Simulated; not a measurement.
# Molecular dynamics of C2H2SSi

input.yaml

```yaml
crystal:
  periodic: [false, false, false]
  atoms:
    - { symbol: C, position_ang: [-0.294066, 0.284444, -0.543524] }
    - { symbol: C, position_ang: [0.192816, -1.016707, -0.560433] }
    - { symbol: S, position_ang: [-0.187574, -0.627807, 1.286616] }
    - { symbol: Si, position_ang: [-1.276689, 1.264916, 0.665379] }
    - { symbol: H, position_ang: [1.238687, -1.329113, -0.769359] }
    - { symbol: H, position_ang: [0.326816, 1.424257, -0.078679] }
basis:
  gaussian: { orbitals: STO-3G }
hamiltonian:
  xc: pbe
md:
  timestep: 0.5
  n_steps: 200
  ensemble: nve
  temperature: 100.0
  initial_velocities: maxwell_boltzmann
  seed: 7552
```

Run as:

```bash
$ dft run input.yaml --threads 1 --pin off --max-ram 2048MiB --backend cpu --events-out ev --progress --plain --runs-dir out
```

It starts at the highest image of a converged band. Of that band: Neighbouring images differ by up to 2.2 eV, so the band resolves the path poorly. A vibrational analysis at the climbing image gives one clearly imaginary mode, 1256i cm⁻¹: a first-order saddle point.

Output, in part (one step line in 7, the closing report, with atoms numbered from 0):

```
md step     0: t =     0.00 fs  T =   100.0 K  F+E_penalty+E_count = -20564.52606961 eV  E_kin = 0.051704 eV  conserved = -20564.47436561 eV  (25 SCF iters)
md step     7: t =     3.50 fs  T =    47.3 K  F+E_penalty+E_count = -20564.49868870 eV  E_kin = 0.024477 eV  conserved = -20564.47421181 eV  (24 SCF iters)
md step    14: t =     7.00 fs  T =    61.3 K  F+E_penalty+E_count = -20564.50586303 eV  E_kin = 0.031717 eV  conserved = -20564.47414563 eV  (23 SCF iters)
md step    21: t =    10.50 fs  T =   246.3 K  F+E_penalty+E_count = -20564.60144843 eV  E_kin = 0.127332 eV  conserved = -20564.47411598 eV  (30 SCF iters)
md step    28: t =    14.00 fs  T =   746.1 K  F+E_penalty+E_count = -20564.85954733 eV  E_kin = 0.385788 eV  conserved = -20564.47375923 eV  (28 SCF iters)
md step    35: t =    17.50 fs  T =  1946.4 K  F+E_penalty+E_count = -20565.48125889 eV  E_kin = 1.006386 eV  conserved = -20564.47487270 eV  (29 SCF iters)
md step    42: t =    21.00 fs  T =  2682.4 K  F+E_penalty+E_count = -20565.86268474 eV  E_kin = 1.386890 eV  conserved = -20564.47579443 eV  (29 SCF iters)
md step    49: t =    24.50 fs  T =  2233.7 K  F+E_penalty+E_count = -20565.62945058 eV  E_kin = 1.154893 eV  conserved = -20564.47455725 eV  (29 SCF iters)
md step    56: t =    28.00 fs  T =  1830.1 K  F+E_penalty+E_count = -20565.42131282 eV  E_kin = 0.946219 eV  conserved = -20564.47509396 eV  (29 SCF iters)
md step    63: t =    31.50 fs  T =  1137.2 K  F+E_penalty+E_count = -20565.06227113 eV  E_kin = 0.587956 eV  conserved = -20564.47431506 eV  (30 SCF iters)
md step    70: t =    35.00 fs  T =   953.7 K  F+E_penalty+E_count = -20564.96757474 eV  E_kin = 0.493125 eV  conserved = -20564.47444998 eV  (31 SCF iters)
md step    77: t =    38.50 fs  T =  1277.2 K  F+E_penalty+E_count = -20565.13488124 eV  E_kin = 0.660357 eV  conserved = -20564.47452406 eV  (30 SCF iters)
md step    84: t =    42.00 fs  T =  1848.6 K  F+E_penalty+E_count = -20565.43050872 eV  E_kin = 0.955783 eV  conserved = -20564.47472571 eV  (29 SCF iters)
md step    91: t =    45.50 fs  T =  2400.2 K  F+E_penalty+E_count = -20565.71625414 eV  E_kin = 1.241009 eV  conserved = -20564.47524534 eV  (28 SCF iters)
md step    98: t =    49.00 fs  T =  2386.9 K  F+E_penalty+E_count = -20565.70913186 eV  E_kin = 1.234138 eV  conserved = -20564.47499346 eV  (25 SCF iters)
md step   105: t =    52.50 fs  T =  2065.4 K  F+E_penalty+E_count = -20565.54271236 eV  E_kin = 1.067903 eV  conserved = -20564.47480915 eV  (29 SCF iters)
md step   112: t =    56.00 fs  T =  1810.3 K  F+E_penalty+E_count = -20565.41051394 eV  E_kin = 0.936009 eV  conserved = -20564.47450455 eV  (29 SCF iters)
md step   119: t =    59.50 fs  T =  1915.7 K  F+E_penalty+E_count = -20565.46524387 eV  E_kin = 0.990469 eV  conserved = -20564.47477507 eV  (29 SCF iters)
md step   126: t =    63.00 fs  T =  1912.0 K  F+E_penalty+E_count = -20565.46347214 eV  E_kin = 0.988603 eV  conserved = -20564.47486915 eV  (29 SCF iters)
md step   133: t =    66.50 fs  T =  1553.7 K  F+E_penalty+E_count = -20565.27780519 eV  E_kin = 0.803326 eV  conserved = -20564.47447903 eV  (29 SCF iters)
md step   140: t =    70.00 fs  T =  1373.8 K  F+E_penalty+E_count = -20565.18472953 eV  E_kin = 0.710313 eV  conserved = -20564.47441696 eV  (28 SCF iters)
md step   147: t =    73.50 fs  T =  1509.6 K  F+E_penalty+E_count = -20565.25513461 eV  E_kin = 0.780525 eV  conserved = -20564.47460935 eV  (30 SCF iters)
md step   154: t =    77.00 fs  T =  1775.3 K  F+E_penalty+E_count = -20565.39228617 eV  E_kin = 0.917913 eV  conserved = -20564.47437291 eV  (30 SCF iters)
md step   161: t =    80.50 fs  T =  2221.1 K  F+E_penalty+E_count = -20565.62354057 eV  E_kin = 1.148416 eV  conserved = -20564.47512417 eV  (30 SCF iters)
md step   168: t =    84.00 fs  T =  2256.1 K  F+E_penalty+E_count = -20565.64140445 eV  E_kin = 1.166513 eV  conserved = -20564.47489096 eV  (30 SCF iters)
md step   175: t =    87.50 fs  T =  2090.5 K  F+E_penalty+E_count = -20565.55560290 eV  E_kin = 1.080871 eV  conserved = -20564.47473169 eV  (29 SCF iters)
md step   182: t =    91.00 fs  T =  1885.7 K  F+E_penalty+E_count = -20565.44959069 eV  E_kin = 0.974962 eV  conserved = -20564.47462865 eV  (29 SCF iters)
md step   189: t =    94.50 fs  T =  1567.6 K  F+E_penalty+E_count = -20565.28537604 eV  E_kin = 0.810489 eV  conserved = -20564.47488749 eV  (30 SCF iters)
md step   196: t =    98.00 fs  T =  1051.6 K  F+E_penalty+E_count = -20565.01800928 eV  E_kin = 0.543718 eV  conserved = -20564.47429146 eV  (30 SCF iters)
md step   200: t =   100.00 fs  T =   929.0 K  F+E_penalty+E_count = -20564.95472217 eV  E_kin = 0.480309 eV  conserved = -20564.47441283 eV  (26 SCF iters)
Total energy: -20564.95473926 eV, -755.7481472409 hartree
Atom 0 at     0.235317     0.336776    -0.671424 Å, force    -2.253077    -1.391458     1.107220 eV/Å
Atom 1 at    -0.050480    -1.023071    -0.444186 Å, force    -0.478628     1.565368    -0.465100 eV/Å
Atom 2 at    -0.169564    -0.587128     1.277856 Å, force     1.739011    -0.897345     1.405976 eV/Å
Atom 3 at    -1.325286     1.178724     0.659006 Å, force     0.262138     1.982500    -3.085915 eV/Å
Atom 4 at    -0.486670    -1.925533    -0.921909 Å, force     0.677400     0.097741    -0.074796 eV/Å
Atom 5 at    -0.575551     2.580616     0.668918 Å, force     0.053155    -1.356806     1.112614 eV/Å
Dipole moment:    -0.157962    -0.306745     0.193685 e Å
```

The run went to its last step. The conserved energy stayed within 0.25 meV per atom of its start (net change -0.0078 meV per atom), so the integration is sound. The system heated up, since it started high on the potential surface and ran downhill. A run of 0.1 ps of so small a system gives no equilibrium averages. The orbitals stay closed-shell, which can raise the energy where a bond breaks towards radicals; this wasn't checked here. Limits of this set-up: minimal basis.

The step under study would form C1–H6 and break Si4–H6. These pairs go: C1–H6 1.38 → 2.74 Å, Si4–H6 1.77 → 1.59 Å. In the last frame they stand as before the step (other bonds may differ from the relaxed reactants and products). It ends as one piece, C2H2SSi. Pairs count as bonded within 1.25 times the sum of covalent radii (0.12 Å more for H–H).

Last frame:

```xyz
6
Properties=species:S:1:pos:R:3
C 0.235 0.337 -0.671
C -0.051 -1.023 -0.444
S -0.170 -0.587 1.278
Si -1.325 1.179 0.659
H -0.487 -1.925 -0.922
H -0.576 2.581 0.669
```

The run took 4.3 min on 1 thread of Intel(R) Xeon(R) Platinum 8259CL CPU @ 2.50GHz (Skylake/Cascade Lake), with other jobs on the host, peak memory 0.1 GiB.
